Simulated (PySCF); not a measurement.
Job file and geometry (Å, from PBE0-D3(BJ)/def2-SVP) of an NMR shielding run on `[O]=[Nb+]1234([F])([F])<-[cH]5[cH]->1[cH]->2[cH-]->3[cH]->45`, C$_{5}$H$_{5}$F$_{2}$NbO, PySCF, GIAO PBE0/pcSseg-1 Nb:def2-TZVP NMR shielding, core potentials past Kr, else non-relativistic, gas phase; density fitting, a coarse starting grid and PySCF grid level 2 are the driver's defaults:

```
$ OMP_NUM_THREADS=1 python probes_run.py task.json out

{"job": {"kind": "nmr", "xc": "PBE0", "basis": {"default": "pcSseg-1", "Nb": "def2-TZVP"}}, "charge": 0, "multiplicity": 1}
Nb     0.143589     0.001601    -1.373061
C     -1.259131    -0.073307     0.760712
C     -0.492973     1.113355     0.774322
C      0.881583     0.755222     0.806327
C      0.962361    -0.659333     0.805987
C     -0.361602    -1.168529     0.761490
H     -2.345100    -0.135240     0.696985
H     -0.883907     2.129407     0.733955
H      1.726853     1.442867     0.810513
H      1.880533    -1.245273     0.806235
H     -0.637139    -2.221652     0.714913
O      1.728444    -0.012837    -1.972860
F     -0.666761     1.519783    -2.131820
F     -0.696201    -1.489894    -2.150478
```

Question: What does the program print?

Answer: 
```
coarse grid: 62216 points
cycle   1  E = -521.7251724486  dE = -1.756e+00  |g| = 3.550e+00  |ddm| = 5.627e+00
cycle   2  E = -458.6826248118  dE =  6.304e+01  |g| = 9.980e+00  |ddm| = 4.645e+01
cycle   3  E = -522.9637042379  dE = -6.428e+01  |g| = 3.295e+00  |ddm| = 4.678e+01
cycle   4  E = -524.7654820658  dE = -1.802e+00  |g| = 1.363e+00  |ddm| = 2.646e+00
cycle   5  E = -524.7932864699  dE = -2.780e-02  |g| = 1.291e+00  |ddm| = 1.356e+00
cycle   6  E = -525.0942511011  dE = -3.010e-01  |g| = 1.781e-01  |ddm| = 7.681e-01
cycle   7  E = -525.1012607751  dE = -7.010e-03  |g| = 5.694e-02  |ddm| = 1.776e-01
cycle   8  E = -525.1017672627  dE = -5.065e-04  |g| = 2.662e-02  |ddm| = 6.769e-02
cycle   9  E = -525.1019267959  dE = -1.595e-04  |g| = 1.022e-02  |ddm| = 3.412e-02
cycle  10  E = -525.1019508279  dE = -2.403e-05  |g| = 1.864e-03  |ddm| = 1.077e-02
cycle  11  E = -525.1019514869  dE = -6.590e-07  |g| = 6.294e-04  |ddm| = 1.574e-03
final grid: 131720 points
cycle  12  E = -525.1019163528  dE =  5.458e-08  |g| = 1.747e-03  |ddm| = 2.904e-03
cycle  13  E = -525.1019114324  dE =  4.920e-06  |g| = 5.391e-03  |ddm| = 3.613e-03
cycle  14  E = -525.1019169032  dE = -5.471e-06  |g| = 3.722e-04  |ddm| = 2.801e-03
cycle  15  E = -525.1019169311  dE = -2.791e-08  |g| = 6.121e-05  |ddm| = 2.684e-04
cycle  16  E = -525.1019169317  dE = -6.216e-10  |g| = 2.288e-05  |ddm| = 5.806e-05
converged SCF energy = -525.1019169317

GIAO shielding tensors (ppm)
atom      isotropic    diamagn.    paramagn.     s11        s22        s33       span
  0 Nb         nan         nan         nan        nan        nan        nan        nan
  1 C       67.907     252.360    -184.453     -5.405     46.662    162.463    167.867
  2 C       57.896     252.481    -194.585    -11.733     25.350    160.071    171.804
  3 C       71.984     252.530    -180.546      5.280     54.211    156.460    151.181
  4 C       70.431     252.370    -181.939      0.715     54.084    156.495    155.780
  5 C       59.959     252.582    -192.623     -7.533     28.010    159.402    166.936
  6 H       24.976      31.098      -6.122     22.280     25.222     27.426      5.147
  7 H       24.576      31.115      -6.539     22.659     24.494     26.576      3.917
  8 H       24.607      31.346      -6.739     21.181     25.003     27.637      6.456
  9 H       24.488      31.364      -6.875     21.033     25.059     27.374      6.341
 10 H       24.618      31.151      -6.533     22.593     24.490     26.770      4.177
 11 O     -627.331     397.987   -1025.318  -1068.527   -928.059    114.593   1183.120
 12 F       93.058     473.596    -380.538   -197.294    214.528    261.940    459.234
 13 F       91.044     473.715    -382.671   -195.822    210.483    258.472    454.294
```

Question: Turn these shieldings into chemical shifts. Chemical shifts δ = σref − σ; TMS for ¹³C (184.41 ppm), ¹H (31.27 ppm); ¹⁷O (334.56 ppm) vs H2O; CFCl3 for ¹⁹F (177.25 ppm), all at this level.

Answer: Averaging equivalent atoms: C 1/2/3/4/5: 118.8; H 6/7/8/9/10: 6.61; O 11: 961.9; F 12/13: 85.2 ppm. No reference was computed at this level for Nb. Unscaled 19F shifts against computed CFCl3 carry errors that often reach 10 to 50 ppm. Unscaled 17O shifts of doubly bonded oxygen tend to come out too high, by tens of ppm or more. Experimental scales use liquid or dissolved standards, which lie at an offset from isolated H2O (liquid H2O: subtract about 36 ppm).

Nb is described by an effective core potential, so it has no shielding of its own here; spin–orbit effects on the atoms bonded to it, which can be large, are absent, and the values of these neighbours are rough.

Size and cost of the density-fitted run: 201 basis functions, 110 s wall time on 1 thread of an Intel Xeon, shared host; peak memory 1.1 GiB.
